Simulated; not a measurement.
Born–Oppenheimer molecular dynamics of H$_{5}$NS$_{2}$Si$_{2}$ (10 atoms, charge 0, multiplicity 1). It starts from a relaxed structure.

Method: UHF/STO-3G.

* ensemble: NVE (velocity Verlet)
* time step: 3 fs
* steps asked: 40
* starting velocities drawn for: 400 K
* seed: 838090

First frame:

```xyz
10
Properties=species:S:1:pos:R:3
S -0.779 2.114 1.651
S -0.013 0.393 2.517
Si -0.183 -1.021 0.935
N 0.898 -0.600 -0.342
Si 0.756 -0.922 -2.041
H -2.030 1.972 2.093
H -1.494 -0.941 0.362
H 1.855 -0.427 -0.038
H 1.654 -0.034 -2.712
H -0.581 -0.586 -2.423
```

(1) What does the run give?

(2) What happens to the structure?

(3) How do temperature and energy run in time?

Results:

(1) The run went to its last step.

| Item | Value |
| --- | --- |
| steps done | 40 |
| time covered | 120 fs |
| mean temperature over the second half | 4588932 K |
| spread of the potential energy over the second half | 46.3 meV per atom |
| mean potential energy of the second half above the start | 976.4 meV per atom |

The conserved energy changed by up to 480000 meV per atom, so the integration failed: the time step of 3 fs is too long for the fastest motions that this run met, and the later frames carry no physical meaning.

(2) Parted: Si3–N4 1.72 → 68.12 Å, N4–Si5 1.74 → 68.93 Å, N4–H8 1.02 → 1035.68 Å, Si5–H10 1.43 → 30.62 Å. It ends as H + H + H3S2Si2 + N. Pairs count as bonded within 1.25 times the sum of covalent radii (0.12 Å more for H–H). The details hang on the random start.

(3) 
| time (fs) | T (K) | potential energy less start (eV) | conserved less start (meV/atom) |
| --- | --- | --- | --- |
| 0 | 400 | 0.000 | 0.00 |
| 6 | 450 | 0.459 | 51.11 |
| 12 | 1599 | 0.706 | 194.60 |
| 18 | 4581815 | 12.785 | 475033.42 |
| 24 | 4581757 | 10.044 | 474753.34 |
| 30 | 4581889 | 11.063 | 474868.94 |
| 36 | 4582200 | 10.371 | 474831.90 |
| 42 | 4588456 | 10.706 | 475736.15 |
| 48 | 4587874 | 11.046 | 475709.91 |
| 54 | 4588307 | 10.066 | 475656.67 |
| 60 | 4588795 | 9.590 | 475659.62 |
| 66 | 4589491 | 9.425 | 475715.01 |
| 72 | 4589940 | 8.661 | 475685.08 |
| 78 | 4588935 | 10.114 | 475726.41 |
| 84 | 4588577 | 10.347 | 475712.65 |
| 90 | 4588849 | 9.750 | 475681.08 |
| 96 | 4589186 | 9.416 | 475682.53 |
| 102 | 4589132 | 9.713 | 475706.71 |
| 108 | 4588538 | 9.879 | 475661.84 |
| 114 | 4588326 | 10.164 | 475668.48 |
| 120 | 4588335 | 10.223 | 475675.22 |

Time of the run: 2.3 min on 1 thread of Arm Neoverse V2, with other jobs on the host, peak memory 0.19 GiB.
